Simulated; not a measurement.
Nd I, configuration [Kr] 4d10 4f4 5s2 5p4 6s2 5f2 (not the ground configuration).

Method: scalar-relativistic Kohn-Sham, BLYP, spin-polarised, spherical densities, finite nucleus; open shells are filled with parallel spins first (spin-orbit coupling, left out, can overturn this in heavy ions); Fermi nuclear charge, rms radius 4.9123 fm; computed with a radial shooting solver on a logarithmic mesh with Libxc functionals.

Energy parts (eV):
part                      energy
total                 -261835.35
kinetic                278660.57
electron-nucleus      -635009.31
Hartree                100566.61
exchange-correlation    -6053.22

Orbitals (lengths in bohr, moments of r in powers of bohr; r(max) is where P^2 peaks; r(90%) holds 90 % of the orbital's charge):
orbital  occ.  eigenvalue (eV)   r(max)  r(90%)
1s up       1        -43420.06  0.01510  0.0426
1s down     1        -43419.93  0.01510  0.0426
2s up       1        -7036.499  0.08550   0.156
2s down     1        -7036.417  0.08550   0.156
2p up       3        -6292.835  0.06891   0.145
2p down     3        -6292.713  0.06891   0.145
3s up       1        -1538.869   0.2438   0.391
3s down     1        -1537.648   0.2437   0.391
3p up       3        -1304.300   0.2387   0.396
3p down     3        -1303.071   0.2387   0.396
3d up       5        -978.5377   0.1960   0.378
3d down     5        -977.5594   0.1959   0.377
4s up       1        -319.7087   0.5652   0.873
4s down     1        -316.3984   0.5650   0.873
4p up       3        -242.9248   0.5899   0.937
4p down     3        -239.6010   0.5898   0.936
4d up       5        -133.7799   0.6188    1.06
4d down     5        -130.3996   0.6184    1.06
4f up       4         -18.4191   0.6615    1.72
4f down     0         -14.9765   0.6607    1.77
5s up       1         -56.6876    1.306    2.05
5s down     1         -53.1959    1.309    2.08
5p up       3         -37.1983    1.463    2.37
5p down     1         -34.1205    1.475    2.43
5f up       2          -0.4329    7.816    14.9
6s up       1         -10.4206    3.112    4.89
6s down     1          -9.8460    3.181    4.98

The highest occupied level is 5f up at -0.433 eV. The configuration is held as typed, so some empty levels lie below it. Spin moment in Bohr magnetons: 8. Summed over all electrons, <r^2> = 271.9 bohr^2, which gives a Langevin (diamagnetic) susceptibility term of -215 x 10^-6 cm^3/mol. The density falls to 0.001 e/bohr^3 at r = 5.22 bohr. The electron density at the nucleus is 4.727e+05 e/bohr^3 (large components only). The spin density at the nucleus is -0.187 e/bohr^3 (1s -0.784, 2s -0.093, 3s -5.692, 4s 0.115, 5s 4.411, 6s 1.856).

The calculation behind this needed 0.34 s of wall time on one thread (processor not recorded).
